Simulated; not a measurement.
Ionisation ladder of bismuth, from Bi XLV to Bi LXVI. Each ion is in the ground configuration listed by NIST, and IE = E(next ion) - E(this ion). Calculated with a radial shooting solver on a logarithmic mesh with Libxc functionals: non-relativistic Kohn-Sham, TPSS, spin-polarised, spherical densities, point nucleus; open shells are filled with parallel spins first (spin-orbit coupling, left out, can overturn this in heavy ions); meta-GGA in the generalised Kohn-Sham scheme; relativity is left out, which matters for an element this heavy.

Bi XLV: configuration [Kr] 4d3; IE, Delta-SCF (eV) 2234.7; -e(HOMO) (eV) 2203.4; HOMO 4d up; IE, NIST (eV) 2253; kind theory; error (eV) -18.3
Bi XLVI: configuration [Kr] 4d2; IE, Delta-SCF (eV) 2297.4; -e(HOMO) (eV) 2266.0; HOMO 4d up; IE, NIST (eV) 2321; kind theory; error (eV) -23.6
Bi XLVII: configuration [Kr] 4d1; IE, Delta-SCF (eV) 2360.4; -e(HOMO) (eV) 2328.9; HOMO 4d up; IE, NIST (eV) 2385; kind theory; error (eV) -24.6
Bi XLVIII: configuration [Kr]; IE, Delta-SCF (eV) 2603.9; -e(HOMO) (eV) 2573.8; HOMO 4p; IE, NIST (eV) 2641; kind theory; error (eV) -37.1
Bi XLIX: configuration [Ar] 3d10 4s2 4p5; IE, Delta-SCF (eV) 2663.7; -e(HOMO) (eV) 2633.9; HOMO 4p down; IE, NIST (eV) 2703; kind theory; error (eV) -39.3
Bi L: configuration [Ar] 3d10 4s2 4p4; IE, Delta-SCF (eV) 2722.5; -e(HOMO) (eV) 2693.4; HOMO 4p down; IE, NIST (eV) 2771; kind theory; error (eV) -48.5
Bi LI: configuration [Ar] 3d10 4s2 4p3; IE, Delta-SCF (eV) 2801.3; -e(HOMO) (eV) 2770.6; HOMO 4p up; IE, NIST (eV) 2835; kind theory; error (eV) -33.7
Bi LII: configuration [Ar] 3d10 4s2 4p2; IE, Delta-SCF (eV) 2862.3; -e(HOMO) (eV) 2831.9; HOMO 4p up; IE, NIST (eV) 3078; kind theory; error (eV) -215.7
Bi LIII: configuration [Ar] 3d10 4s2 4p1; IE, Delta-SCF (eV) 2922.2; -e(HOMO) (eV) 2892.6; HOMO 4p up; IE, NIST (eV) 3151; kind theory; error (eV) -228.8
Bi LIV: configuration [Ar] 3d10 4s2; IE, Delta-SCF (eV) 3079.9; -e(HOMO) (eV) 3051.7; HOMO 4s; IE, NIST (eV) 3329; kind theory; error (eV) -249.1
Bi LV: configuration [Ar] 3d10 4s1; IE, Delta-SCF (eV) 3146.5; -e(HOMO) (eV) 3118.1; HOMO 4s up; IE, NIST (eV) 3402; kind semi-emp.; error (eV) -255.3
Bi LVI: configuration [Ar] 3d10; IE, Delta-SCF (eV) 5621.9; -e(HOMO) (eV) 5549.7; HOMO 3d; IE, NIST (eV) 5599; kind theory; error (eV) +22.9
Bi LVII: configuration [Ar] 3d9; IE, Delta-SCF (eV) 5766.8; -e(HOMO) (eV) 5694.2; HOMO 3d down; IE, NIST (eV) 5740; kind theory; error (eV) +26.8
Bi LVIII: configuration [Ar] 3d8; IE, Delta-SCF (eV) 5912.5; -e(HOMO) (eV) 5839.5; HOMO 3d down; IE, NIST (eV) 5892; kind theory; error (eV) +20.5
Bi LIX: configuration [Ar] 3d7; IE, Delta-SCF (eV) 6058.9; -e(HOMO) (eV) 5985.6; HOMO 3d down; IE, NIST (eV) 6054; kind theory; error (eV) +4.9
Bi LX: configuration [Ar] 3d6; IE, Delta-SCF (eV) 6205.8; -e(HOMO) (eV) 6132.3; HOMO 3d down; IE, NIST (eV) 6208; kind theory; error (eV) -2.2
Bi LXI: configuration [Ar] 3d5; IE, Delta-SCF (eV) 6398.5; -e(HOMO) (eV) 6322.5; HOMO 3d up; IE, NIST (eV) 6358; kind theory; error (eV) +40.5
Bi LXII: configuration [Ar] 3d4; IE, Delta-SCF (eV) 6551.0; -e(HOMO) (eV) 6474.6; HOMO 3d up; IE, NIST (eV) 6648; kind theory; error (eV) -97.0
Bi LXIII: configuration [Ar] 3d3; IE, Delta-SCF (eV) 6704.2; -e(HOMO) (eV) 6627.5; HOMO 3d up; IE, NIST (eV) 6804; kind theory; error (eV) -99.8
Bi LXIV: configuration [Ar] 3d2; IE, Delta-SCF (eV) 6858.2; -e(HOMO) (eV) 6781.1; HOMO 3d up; IE, NIST (eV) 6977; kind theory; error (eV) -118.8
Bi LXV: configuration [Ar] 3d1; IE, Delta-SCF (eV) 7012.5; -e(HOMO) (eV) 6935.3; HOMO 3d up; IE, NIST (eV) 7137; kind theory; error (eV) -124.5
Bi LXVI: configuration [Ar]; IE, Delta-SCF (eV) 7437.3; -e(HOMO) (eV) 7371.7; HOMO 3p; IE, NIST (eV) 7580; kind theory; error (eV) -142.7

Reference values: NIST Atomic Spectra Database (exp. = measured, semi-emp. = semi-empirical, theory = theoretical value adopted there). Errors are taken from the NIST values before rounding. The ionisation energy per charge of the ion left behind rises most, in proportion, at Bi LVI ([Ar] 3d10), from 57.209 to 100.39 eV. Relativity is left out here, which matters for elements this heavy. Open shells are spherical and high-spin; term and fine-structure splittings are not resolved.

Cost: 23 timed runs behind this took 0.12 to 0.2 s of wall time each (median 0.15 s), on one thread (processor not recorded).
